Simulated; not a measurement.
## Which isomer of CH7NOSi+ gives these data?

These gas-phase data were calculated for one isomer of CH7NOSi+ at r2SCAN-D4/def2-SVP (harmonic, unscaled wavenumbers; equilibrium rotational constants with average atomic masses):

- rotational constants: 6.15, 5.708, 3.537 GHz
- all wavenumbers above 1500 cm⁻¹: 3876, 3547, 3437, 3188, 3148, 3028, 2232, 1506

Candidates:

(1) the doublet with the links of `C[Si@H]([NH2+])O`
(2) the doublet with the links of `C[NH+][SiH2]O`

Q: Which structure fits?

A: Candidate (1). 2 modes lie between 3250 and 3800 cm⁻¹, one for each N–H bond, while (2) has 1.

The same quantities for all candidates:

```
     rotational constants (GHz)                     wavenumbers above 1500 cm⁻¹  E above the lowest, r2SCAN-D4/def2-SVP (kcal/mol)
(1)          6.15, 5.708, 3.537  3876, 3547, 3437, 3188, 3148, 3028, 2232, 1506                                                0.0
(2)         10.12, 4.107, 3.088        3877, 3467, 3204, 3018, 2960, 2262, 2251                                                7.0
```

Harmonic stretches to hydrogen usually lie a few per cent above observed fundamentals. Each candidate is one conformer. Open shells are spin-unrestricted. Programs: an electronic-structure code.

Time and hardware: 4 timed runs behind this (inputs of 11 atoms) took 3 to 6.7 min of wall time each, on 2 threads of AMD EPYC (Zen 3). Launch command: `dft run input.yaml --threads 2 --pin off --max-ram 4350MiB --events-out events.jsonl --progress --plain --runs-dir runs`. The hosts were shared with other jobs. The program was a development build.
